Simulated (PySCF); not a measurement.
## Mo(NH)2(NH2)2 (SMILES [NH]=[Mo](=[NH])([NH2])[NH2]): shieldings with and without spin–orbit coupling

Geometry:
```json
{"atom": "Mo1", "x (Å)": "0.158", "y (Å)": "-0.008", "z (Å)": "0.119"}
{"atom": "N2", "x (Å)": "0.038", "y (Å)": "0.014", "z (Å)": "1.847"}
{"atom": "H3", "x (Å)": "0.399", "y (Å)": "0.016", "z (Å)": "2.798"}
{"atom": "N4", "x (Å)": "1.770", "y (Å)": "-0.038", "z (Å)": "-0.511"}
{"atom": "H5", "x (Å)": "2.786", "y (Å)": "-0.061", "z (Å)": "-0.498"}
{"atom": "N6", "x (Å)": "-0.682", "y (Å)": "1.617", "z (Å)": "-0.544"}
{"atom": "H7", "x (Å)": "-0.376", "y (Å)": "2.114", "z (Å)": "-1.374"}
{"atom": "H8", "x (Å)": "-1.370", "y (Å)": "2.152", "z (Å)": "-0.026"}
{"atom": "N9", "x (Å)": "-0.733", "y (Å)": "-1.623", "z (Å)": "-0.497"}
{"atom": "H10", "x (Å)": "-1.429", "y (Å)": "-2.127", "z (Å)": "0.042"}
{"atom": "H11", "x (Å)": "-0.463", "y (Å)": "-2.140", "z (Å)": "-1.327"}
```

Level of theory for the GIAO shieldings: PBE0/pcSseg-1 (x2c-TZVPall-2c with s functions decontracted on Mo), isolated molecule, Gaussian nuclear model, PBE0-D3(BJ)/def2-SVP geometry (PySCF 2.14.0).

Equivalent atoms are averaged.

Isotropic shieldings, spin-free X2C:
| atoms | σ (ppm) |
| --- | --- |
| Mo1 | -592 |
| N2/N4 | -150.5 |
| N6/N9 | 140.9 |
| H3/H5 | 22.40 |
| H7/H8/H10/H11 | 26.82 |

Task: Give the shieldings of the two-component calculation and the changes.

Result: 
```
        atoms  place against the nearest atom past Zn  spin change  σ, full (ppm)
          Mo1                                  itself         +437           -154
        N2/N4                                  bonded         -8.6         -159.1
        N6/N9                                  bonded         -3.7          137.2
        H3/H5                            2 bonds away        -0.78          21.62
H7/H8/H10/H11                            2 bonds away        -0.09          26.73
```

Spin change: spin–orbit X2C less spin-free X2C; at a heavy nucleus it also holds the spin-dependent field terms, which shield all compounds of the element alike (a few ppm at F already). Among H and C the largest spin change is at H3/H5 (2 bonds away): deshielded by 0.78 ppm, so its chemical shift rises against a spin-free estimate.

Task: How much does spin–orbit coupling lower the total energy, and what happens to the HOMO–LUMO gap?

Result: With screened-nuclear spin–orbit coupling the energy falls by 7.2 eV, nearly all of it in the cores of the heavy atoms; the gap stays at 5.65 eV.

Timing: of two timed runs behind this (inputs of 11 atoms), the shorter took 38 s of wall time and the longer 2.3 min, on one thread of Arm Neoverse V2. The hosts were shared, so the times are rough.
